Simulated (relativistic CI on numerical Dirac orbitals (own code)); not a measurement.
# Hs¹⁰⁺: computed level list

Method of calculation: Dirac-Coulomb-Breit CI, KLI orbitals optimised for each configuration, model QED, unscaled Slater integrals (own radial code, finite nucleus).

CI space (outside the closed core [Xe] 4f14 5d10): 5f12.6s2.6p6, 5f14.6s2.6p4, 5f13.6s2.6p5, 5f12.6s2.6p5.6d, 5f14.6s.6p5, 5f13.6s2.6p4.6d, 5f14.6p6, 5f13.6s.6p6, 5f10.6s2.6p6.6d2, 5f13.6s2.6p4.7s, 5f11.6s2.6p6.6d, 5f12.6s.6p6.6d, 5f13.6s2.6p4.7p, 5f12.6s2.6p5.7s, 5f11.6s2.6p6.5g, 5f11.6s2.6p6.7s, 5f13.6s2.6p4.6f, 5f12.6s2.6p5.6g, 5f13.6s2.6p4.5g, 5f12.6s.6p6.6f, 5f13.6s2.6p4.6g, 5f13.6s.6p5.7p, 5f12.6s2.6p5.7d, 5f13.6p6.6d, 5f13.6p6.7s, 5f13.6p6.5g. Levels of other configurations are missing.

| No. | Configuration | Term | J | E (eV) | % | Next component (%) | Lifetime (s) |
| --- | --- | --- | --- | --- | --- | --- | --- |
| 41 | 5f13.6p4(3P)<2D°>.6d | 3D° | 1 | 53.7470 | 26 | 21 1P° | 2.48e-09 |
| 42 | 5f13.6p4(1D)<2F°>.6d | 3D° | 3 | 53.8977 | 21 | 21 3F° | 4.07e-10 |
| 43 | 5f13.6p4(3P)<2D°>.6d | 3F° | 2 | 53.9684 | 39 | 21 3D° | 4.61e-09 |
| 44 | 5f13.6p4(3P)<4G°>.6d | 5G° | 6 | 54.1019 | 33 | 28 3H° | 1.71e-08 |
| 45 | 5f13.6p4(3P)<2D°>.6d | 3D° | 1 | 54.3796 | 37 | 22 3P° | 6.84e-09 |
| 46 | 5f13.6p4(3P)<4D°>.6d | 3G° | 5 | 54.3990 | 28 | 20 3H° | 1.86e-08 |
| 47 | 5f13.6s2.6p4.6d | 3D° | 2 | 54.7351 | 23 | 21 3P° | 3.48e-09 |
| 48 | 5f13.6p4(3P)<2D°>.6d | 3G° | 4 | 54.8484 | 28 | 18 3F° | 1.35e-08 |
| 49 | 5f13.6p4(3P)<2D°>.6d | 3F° | 3 | 55.0431 | 27 | 16 3D° | 2.67e-09 |
| 50 | 5f13.6p4(1S)<2F°>.6d | 3P° | 2 | 55.6803 | 44 | 21 3D° | 8.42e-09 |
| 51 | 5f13.6p4(1D)<2G°>.6d | 3I° | 7 | 55.7118 | 58 | 33 5H° | 7.25e-07 |
| 52 | 5f13.6p4(3P)<4G°>.6d | 5I° | 8 | 55.9169 | 70 | 29 3K° |  |
| 53 | 5f13.6p4(1D)<2F°>.6d | 3G° | 3 | 56.4677 | 37 | 21 5G° | 8.81e-10 |
| 54 | 5f13.6p4(3P)<2D°>.6d | 3P° | 1 | 56.6860 | 43 | 18 3D° | 7.60e-10 |
| 55 | 5f13.6p4(3P)<4D°>.6d | 3D° | 3 | 56.6904 | 24 | 21 3F° | 1.18e-09 |
| 56 | 5f13.6p4(1S)<2F°>.6d | 3H° | 5 | 56.7027 | 28 | 22 1H° | 4.15e-09 |
| 57 | 5f13.6p4(3P)<4G°>.6d | 3H° | 6 | 56.7414 | 42 | 27 5G° | 2.40e-08 |
| 58 | 5f13.6p4(3P)<4F°>.6d | 3F° | 4 | 56.7467 | 38 | 22 1G° | 1.47e-09 |
| 59 | 5f13.6s2.6p4.6d | 3F° | 2 | 56.9084 | 21 | 15 5P° | 8.73e-10 |
| 60 | 5f13.6p4(1D)<2F°>.6d | 3D° | 1 | 57.1118 | 28 | 23 5P° | 1.26e-09 |
| 61 | 5f13.6p4(3P)<2F°>.6d | 3P° | 0 | 57.1273 | 53 | 25 5D° | 4.44e-08 |
| 62 | 5f13.6p4(3P)<2D°>.6d | 3D° | 2 | 57.2094 | 34 | 25 3P° | 1.82e-09 |
| 63 | 5f13.6p4(3P)<4G°>.6d | 5H° | 7 | 57.2699 | 57 | 36 3I° | 5.17e-08 |
| 64 | 5f13.6p4(3P)<4D°>.6d | 5G° | 2 | 57.2886 | 33 | 28 3F° | 7.15e-10 |
| 65 | 5f13.6p4(1D)<2F°>.6d | 3H° | 4 | 57.3213 | 21 | 20 5H° | 5.77e-10 |
| 66 | 5f13.6p4(3P)<4F°>.6d | 3G° | 5 | 57.3310 | 33 | 21 1H° | 1.26e-08 |
| 67 | 5f13.6p4(1D)<2F°>.6d | 3H° | 6 | 57.4713 | 46 | 37 5G° | 2.77e-09 |
| 68 | 5f13.6p4(3P)<2F°>.6d | 3D° | 3 | 57.6279 | 26 | 25 3F° | 1.57e-10 |
| 69 | 5f13.6p4(1D)<2P°>.6d | 3F° | 4 | 57.7416 | 27 | 24 3G° | 1.60e-10 |
| 70 | 5f13.6p4(3P)<4F°>.6d | 3D° | 3 | 57.7863 | 31 | 25 3F° | 1.04e-10 |
| 71 | 5f13.6p4(3P)<2D°>.6d | 3F° | 3 | 57.9171 | 34 | 32 3D° | 9.47e-10 |
| 72 | 5f13.6p4(3P)<4G°>.6d | 3F° | 2 | 57.9177 | 26 | 21 5G° | 2.95e-10 |
| 73 | 5f13.6p4(3P)<2D°>.6d | 3G° | 5 | 57.9368 | 35 | 19 5F° | 1.00e-09 |
| 74 | 5f13.6p4(3P)<2G°>.6d | 3F° | 4 | 57.9450 | 24 | 21 3H° | 1.50e-09 |
| 75 | 5f13.6s2.6p4.6d | 3P° | 1 | 58.0342 | 24 | 22 5D° | 7.48e-10 |
| 76 | 5f13.6p4(3P)<4D°>.6d | 3P° | 0 | 58.1127 | 47 | 40 5D° | 1.28e-08 |
| 77 | 5f13.6p4(1S)<2F°>.6d | 3F° | 4 | 58.1829 | 32 | 24 1G° | 7.71e-10 |
| 78 | 5f13.6p4(3P)<2G°>.6d | 3H° | 5 | 58.3907 | 23 | 22 3G° | 1.33e-08 |
| 79 | 5f13.6p4(3P)<4D°>.6d | 5F° | 1 | 58.5654 | 39 | 36 3D° | 7.35e-10 |
| 80 | 5f13.6s2.6p4.6d | 3D° | 3 | 58.5700 | 19 | 17 3F° | 2.04e-10 |
| 81 | 5f13.6p4(1D)<2D°>.6d | 3F° | 4 | 58.6622 | 34 | 30 3G° | 9.18e-11 |
| 82 | 5f13.6p4(3P)<4D°>.6d | 5F° | 2 | 58.6687 | 30 | 19 3F° | 7.91e-10 |
| 83 | 5f13.6p4(3P)<2G°>.6d | 3I° | 6 | 58.7391 | 27 | 21 3K° | 1.02e-08 |
| 84 | 5f13.6p4(1D)<2G°>.6d | 3G° | 3 | 59.1633 | 27 | 15 5G° | 4.60e-10 |
| 85 | 5f13.6p4(1D)<2G°>.6d | 3H° | 4 | 59.2083 | 29 | 21 3F° | 3.83e-09 |

Energies count from the lowest computed level; ° marks odd parity; lifetimes are radiative, by E1, M1, E2, M2 decay to levels of this space only. Percentages are summed over parent terms; the parents shown are those of the largest component, closed shells are left out there, and <> holds an intermediate term.

The mean weight of the leading LS term, summed over parents, in these 45 levels is 33 %, and that of the leading jj configuration (from the same eigenvectors) 77 %, so jj coupling describes them better and the LS labels are nominal.

At this charge transitions that keep the count of f electrons are usually good to a few per cent. Terms inside the open d or f shell come out 10 to 20 % too wide with unscaled integrals. Levels and lines within the n = 5 or 6 shells can be off by up to 10 % or somewhat more, and those that change n by about 2 %, since core polarisation is missing. Levels that differ in their count of f electrons can be misplaced by several ten thousand cm⁻¹, since the correlation energy of f electrons is missing or only estimated; rates across such gaps can be off by orders of magnitude. The computed lowest level isn't the tabulated ground level, which NIST ASD gives as 5f12 3H6; for such ions that label comes from theory and may be the wrong one.

LS names give the leading component of a level, which can be under half, so a name can repeat, a term be missing and a line seem to break the LS rules.

The calculation behind this took 31 s of wall time on one thread (processor not recorded).
